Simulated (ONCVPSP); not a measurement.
# PBEsol ONCV dataset for Pb, scalar-relativistic all-electron reference.

ONCVPSP 4.0.1 input, shortened (lines: element, Z, core and valence counts, functional; n l f; lmax; l rc ep ncon nbas qcut; lloc lpopt rc5 dvloc0; l nproj debl; icmod fcfact rcfact), PBEsol, scalar-relativistic:

```
  Pb 82.00   11    3  -116133      upf
    1    0    2.00
    2    0    2.00
    2    1    6.00
    3    0    2.00
    3    1    6.00
    3    2   10.00
    4    0    2.00
    4    1    6.00
    4    2   10.00
    5    0    2.00
    5    1    6.00
    4    3   14.00
    5    2   10.00
    6    0    2.00
    3
    0    1.65    0.00    4    8    3.10
    1    2.00    0.21    4    7    3.80
    2    2.00    0.00    4    9    9.00
    3    0.70    0.00    4    8   28.10
    3    5    0.70    0.00
    0    2    0.80
    1    2    3.50
    2    1    0.50
    3    0    2.60
    0    0.00    0.00
```

In the s channel the program set the typed energies aside and used -1.011, 0.250 Ha. In the p channel the program set the typed energies aside and used 0.050, 3.550 Ha.

All-electron outer shells of the reference configuration (PBEsol, scalar-relativistic, ld1.x):

```
shell  level (eV)  outermost node (bohr)  outermost maximum (bohr)
   4f     -149.78                      –                      0.35
   5p     -102.63                   0.49                      0.88
   5d      -37.88                   0.52                      1.07
   6s      -27.52                   1.01                      1.93
```

What the tests gave:

| Item | Value |
| --- | --- |
| Cutoffs needed | 314 Ha and 344 Ha (the cutoffs (Ha) at which the residual kinetic energy of the hardest occupied pseudo-wave falls to 1 and 0.1 mHa per electron) |
| Ghost test | ghosts flagged at negative energy: s at -1423.1 eV, s at -152.4 eV, p at -1524.5 eV, p at -156.8 eV, d at -506.7 eV (a further GHOST(-) flag falls on a real empty level of the atom); GHOST(+) flagged for s at 125.8 eV; a true bound ghost makes a file unfit for plane-wave use |
| Configuration tests | 3 of 4 tests not solved or not reliable |

Generation and tests took about 2.7 s on one core of a shared server CPU.
